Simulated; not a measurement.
O, 8 electrons, occupied as [He] 2p4 3p2 (not the ground configuration). Method: scalar-relativistic Kohn-Sham, PBE, spin-polarised, spherical densities, finite nucleus; open shells are filled with parallel spins first; Fermi nuclear charge, rms radius 2.6991 fm; computed with a radial shooting solver on a logarithmic mesh with Libxc functionals.

X-ray form factor f0, the Fourier transform of the density (f0(0) = 8):

sin(theta)/lambda (1/angstrom)  f0 (electrons)
0.05                                     7.212
0.1                                      5.960
0.15                                     5.183
0.2                                      4.695
0.25                                     4.253
0.3                                      3.808
0.4                                      3.017
0.5                                      2.443
0.6                                      2.060
0.8                                      1.627
1                                        1.381
1.25                                     1.150
1.5                                      0.952
2                                        0.635

Time and hardware: the calculation behind this needed 0.09 s on one thread (processor not recorded).
